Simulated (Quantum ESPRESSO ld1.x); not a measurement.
Results of a calculation; reference values are marked as such.
Problem. The mean radii <r> (bohr) of the occupied orbitals of an atom or ion are listed with their occupations. Level of theory: scalar-relativistic Kohn-Sham, LDA (Slater exchange, VWN5 correlation), spin-polarised, spherical densities, point nucleus (ld1.x of Quantum ESPRESSO 7.5).

orbital  occ.      <r>
1s down     1  0.01299
1s up       1  0.01299
2s up       1  0.05454
2s down     1  0.05453
2p up       3  0.05131
2p down     3  0.05131
3s up       1   0.1404
3s down     1   0.1403
3p up       3   0.1453
3p down     3   0.1451
3d up       5   0.1322
3d down     5   0.1320
4s up       1   0.2937
4s down     1   0.2941
4p up       3   0.3135
4p down     3   0.3140
4d up       5   0.3172
4d down     5   0.3179
4f up       7   0.2971

Name the element and its charge. Open shells, if any, are filled with parallel spins first.

Solution. Z = 95, americium, charge +42: Am42+ in [Kr] 4d10 4f7. The 1s radius gives Z: for a bare nucleus <r> = (2 gamma + 1)/(2Z) with gamma = sqrt(1 - (Z/c)^2), 0.01285 bohr for Z = 95, and screening makes it slightly larger (0.01299 here). The occupations add up to 53, and the charge is Z minus that.

The run behind this took 0.98 s (wall time) on one thread (processor not recorded).
